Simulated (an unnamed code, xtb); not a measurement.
## Two isomers of C4H7BOSi

We compare X, `OB1C=CC([SiH3])=C1`, a singlet, with Y, `OB1C=CC=C1[SiH3]`, a singlet. Both are isolated molecules in the gas phase, relaxed with B3LYP-D3(BJ)/def2-SVP; the shapes shown needn't be the lowest conformers.

X (Å):

```xyz
14

C    -1.3612    3.0772    0.6760
C    -0.7051    2.9155   -0.4889
C    -0.1036    1.5278   -0.6413
C    -0.3734    0.7682    0.4485
B    -1.2243    1.6934    1.4287
O    -1.7402    1.4076    2.6422
Si    0.8687    0.9805   -2.1480
H    -1.5531    0.5074    2.9389
H    -1.8604    4.0018    0.9709
H    -0.5904    3.6724   -1.2723
H     1.3127   -0.4309   -1.9688
H     2.0634    1.8561   -2.3456
H     0.0284    1.0864   -3.3793
H    -0.0354   -0.2669    0.5505
```

Y (Å):

```yaml
atoms:
  - { symbol: C, position_ang: [-1.6001, 2.9999, 0.6828] }
  - { symbol: C, position_ang: [-0.3976, 3.0116, 1.2932] }
  - { symbol: C, position_ang: [0.5552, 2.0171, 0.6873] }
  - { symbol: C, position_ang: [0.0160, 1.3170, -0.3399] }
  - { symbol: B, position_ang: [-1.4663, 1.8937, -0.4506] }
  - { symbol: O, position_ang: [-2.3749, 1.4756, -1.3552] }
  - { symbol: Si, position_ang: [0.8827, 0.0067, -1.3318] }
  - { symbol: H, position_ang: [-3.2269, 1.9262, -1.2894] }
  - { symbol: H, position_ang: [-2.4299, 3.6482, 0.9739] }
  - { symbol: H, position_ang: [-0.1041, 3.6507, 2.1325] }
  - { symbol: H, position_ang: [1.5751, 1.9054, 1.0732] }
  - { symbol: H, position_ang: [0.1733, -1.3052, -1.2339] }
  - { symbol: H, position_ang: [0.9416, 0.3730, -2.7796] }
  - { symbol: H, position_ang: [2.2795, -0.1705, -0.8297] }
```

Energies in hartree; the thermal terms are from GFN2-xTB frequencies at re-optimised GFN2-xTB minima (ideal gas, soft modes damped towards free rotors, one conformer each, 298.15 K, 1 atm) and include the zero-point energy:

|  | X | Y |
| --- | --- | --- |
| E, CCSD(T)/def2-SVP | −544.735228 | −544.739593 |
| E, MP2/def2-SVP | −544.638405 | −544.643153 |
| E, MP2/def2-TZVPP | −545.229018 | −545.233737 |
| zero-point energy | 0.095206 | 0.095175 |
| H(298 K) − E | 0.104406 | 0.104381 |
| G(298 K) − E | 0.062432 | 0.062378 |

Question: Correct the CCSD(T) difference for the basis set by the MP2 change, then work out ΔE, ΔE₀, ΔH and ΔG for X → Y in kcal/mol (1 Eh = 627.51 kcal/mol) and the equilibrium ratio [Y]/[X].

Answer: 1. Differences Y − X: CCSD(T) −0.004365, MP2 in the small set −0.004748, MP2 in the large set −0.004719 Eh.
2. ΔE = −0.004365 + (−0.004719 − (−0.004748)) = −0.004336 Eh = −2.72 kcal/mol.
3. ΔE₀ = ΔE + ΔZPE = −0.004336 + (−0.000031) Eh = −2.74 kcal/mol.
4. ΔH = ΔE + (−0.000025) Eh = −2.74 kcal/mol.
5. ΔG = ΔE + (−0.000054) Eh = −2.75 kcal/mol, so ΔS = (ΔH − ΔG)/T = +0.3 J/(mol K).
6. kT = 0.9442 mEh, so K = [Y]/[X] = exp(−ΔG/kT) = exp(+4.65) ≈ 100.

Structure Y is favoured at this temperature. An error of 1 kcal/mol in ΔG would change K by a factor of 5.4. Mirror images and further conformers aren't counted.

As drawn, both hold the same kinds of bond in the same numbers.

Other levels gave ΔE = −1.3 (GFN2-xTB); −1.2 (HF/STO-3G, GFN2-xTB geometries); −4.2 (r2SCAN-D4/def2-SVP, GFN2-xTB geometries); −2.8 (B3LYP-D3(BJ)/def2-SVP); −3.3 (HF/def2-SVP); −3.0 (MP2/def2-SVP); −2.7 (CCSD(T)/def2-SVP) kcal/mol. The correlated steps freeze 11 core orbitals. Programs: unnamed code, xtb 6.7.1.

Wall-clock times with 14 atoms in the input: unnamed code (10 runs), 0.22 to 62 s each. They ran on 2 threads of Intel Xeon 6975P-C (Granite Rapids). The hosts were shared, so the times are rough. The unnamed code was a development build.
